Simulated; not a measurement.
Compare A (`C[SiH](S)O[SiH3]`) with its isomer B (`O[SiH2]SC[SiH3]`).

Calculated with an electronic-structure code (gas phase, PBE0-D4/def2-TZVP geometries, no zero-point term in ΔE). CBS: MP2 limit from def2 TZ/QZ plus the TZ coupled-cluster correction, frozen cores. Functionals use def2-TZVPP. B3LYP here is the variant with VWN-RPA as its local correlation; programs differ in this. Each species was taken in one conformer, which may not be the lowest.

A:

Z-matrix (Å, degrees):
```
C
Si 1 1.854
H 1 1.093 2 110.9
H 1 1.093 2 110.1 3 119.7
H 1 1.092 2 110.8 3 -120.4
S 2 2.141 1 106.4 3 57.0
O 2 1.637 1 110.9 3 -63.9
H 2 1.482 1 112.6 3 176.9
H 6 1.344 2 94.5 1 170.4
Si 7 1.640 2 139.9 1 94.3
H 10 1.483 7 107.5 2 -171.7
H 10 1.486 7 110.7 2 -52.2
H 10 1.485 7 110.5 2 68.8
```

B:

Z-matrix (Å, degrees):
```
Si
S 1 2.138
O 1 1.642 2 108.9
H 1 1.490 2 105.6 3 122.3
H 1 1.479 2 114.2 3 -116.2
C 2 1.827 1 101.0 3 -142.3
H 3 0.959 1 116.7 2 47.4
Si 6 1.878 2 110.5 1 -74.5
H 6 1.092 2 105.7 1 165.5
H 6 1.092 2 110.1 1 49.7
H 8 1.487 6 108.6 2 59.6
H 8 1.490 6 110.9 2 179.3
H 8 1.484 6 109.5 2 -59.6
```

**Question.** Which is lower in electronic energy at CCSD(T)/CBS, and by how much? (Best estimate.)

**Answer.** Computed: A, by 42.9 kcal/mol.

**Question.** Give E(B) − E(A) in kcal/mol with CCSD/def2-TZVPP, B3LYP-D4, PBE-D4, r2SCAN-D4, CCSD(T)/def2-TZVPP, PBE0-D4, B2PLYP. (An estimate is asked.)

**Answer.** The program gave: CCSD/def2-TZVPP 44.4, B3LYP-D4 43.4, PBE-D4 39.0, r2SCAN-D4 43.3, CCSD(T)/def2-TZVPP 43.3, PBE0-D4 41.0, B2PLYP 44.0. None reverses the order clearly.

Largest T1 diagnostic: 0.012.

In def2-TZVPP, CCSD(T) changes the Hartree–Fock value by −5.2 kcal/mol (the triples alone add −1.1 kcal/mol) and MP2 changes it by −4.9 kcal/mol. From PBE to PBE0 (25 % exact exchange), in def2-TZVPP and without D4, E(B) − E(A) moves by +1.9 kcal/mol.

Wall times of runs on species here (13 atoms): PBE-D4/def2-TZVPP single point (2 runs), 4.2 s each; PBE0-D4/def2-TZVPP single point (2 runs), 6 to 6.5 s each; r2SCAN-D4/def2-TZVPP single point (2 runs), 8.5 s each; B3LYP-D4/def2-TZVPP single point (2 runs), 9 to 10 s each; PBE0-D4/def2-TZVP relaxation (2 runs), 62 s to 6.5 min each; CCSD(T)/def2-TZVPP single point (2 runs), 6.6 min each. They ran on 4 threads of Arm Neoverse V1. The hosts were shared with other jobs. The program was a development build.
